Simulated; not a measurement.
Species: Lr I. Configuration: [Rn] 5f14 7s2 6d1 (not the ground configuration). All-electron calculation, Dirac Kohn-Sham, PBEsol, spin-unpolarised, spherical densities, finite nucleus; open shells fill j = l - 1/2 first; Fermi nuclear charge, rms radius 5.95 fm (estimated from 0.836 A^(1/3) + 0.57 fm). Program: a radial shooting solver on a logarithmic mesh with Libxc functionals.

Unscreened Slater integrals over Kohn-Sham orbitals (hartree). Large and small components are both included. Empty in this configuration: 6d5/2.

| integral | value |
|---|---|
| F0(6d3/2,6d3/2) | 0.29977 |
| F2(6d3/2,6d3/2) | 0.14444 |
| F0(6d3/2,7s1/2) | 0.27337 |
| G2(6d3/2,7s1/2) | 0.11413 |
| F0(6d3/2,5f7/2) | 0.40162 |
| F2(6d3/2,5f7/2) | 0.10319 |
| G3(6d3/2,5f7/2) | 0.039186 |
| G5(6d3/2,5f7/2) | 0.029160 |
| F0(6d3/2,5f5/2) | 0.40304 |
| F2(6d3/2,5f5/2) | 0.099636 |
| G1(6d3/2,5f5/2) | 0.047889 |
| G3(6d3/2,5f5/2) | 0.035650 |
| F0(6d3/2,6d5/2) | 0.27873 |
| F2(6d3/2,6d5/2) | 0.13202 |
| G2(6d3/2,6d5/2) | 0.13133 |
| G4(6d3/2,6d5/2) | 0.083089 |
| F0(7s1/2,7s1/2) | 0.25894 |
| F0(7s1/2,5f7/2) | 0.33223 |
| G3(7s1/2,5f7/2) | 0.015065 |
| F0(7s1/2,5f5/2) | 0.33303 |
| G3(7s1/2,5f5/2) | 0.013887 |
| F0(7s1/2,6d5/2) | 0.25804 |
| G2(7s1/2,6d5/2) | 0.11445 |
| F0(5f7/2,5f7/2) | 0.90131 |
| F2(5f7/2,5f7/2) | 0.44338 |
| F4(5f7/2,5f7/2) | 0.28905 |
| F6(5f7/2,5f7/2) | 0.21221 |
| F0(5f7/2,5f5/2) | 0.91685 |
| F2(5f7/2,5f5/2) | 0.45170 |
| F4(5f7/2,5f5/2) | 0.29476 |
| G2(5f7/2,5f5/2) | 0.45078 |
| G4(5f7/2,5f5/2) | 0.29428 |
| G6(5f7/2,5f5/2) | 0.21619 |
| F0(5f7/2,6d5/2) | 0.35750 |
| F2(5f7/2,6d5/2) | 0.081076 |
| F4(5f7/2,6d5/2) | 0.037808 |
| G1(5f7/2,6d5/2) | 0.038180 |
| G3(5f7/2,6d5/2) | 0.028141 |
| G5(5f7/2,6d5/2) | 0.021028 |
| F0(5f5/2,5f5/2) | 0.93311 |
| F2(5f5/2,5f5/2) | 0.46089 |
| F4(5f5/2,5f5/2) | 0.30120 |
| F0(5f5/2,6d5/2) | 0.35853 |
| F2(5f5/2,6d5/2) | 0.077999 |
| F4(5f5/2,6d5/2) | 0.035618 |
| G1(5f5/2,6d5/2) | 0.033490 |
| G3(5f5/2,6d5/2) | 0.025390 |
| G5(5f5/2,6d5/2) | 0.019157 |
| F0(6d5/2,6d5/2) | 0.26107 |
| F2(6d5/2,6d5/2) | 0.12331 |
| F4(6d5/2,6d5/2) | 0.077656 |

The run behind this needed 0.3 s on one thread (processor not recorded).
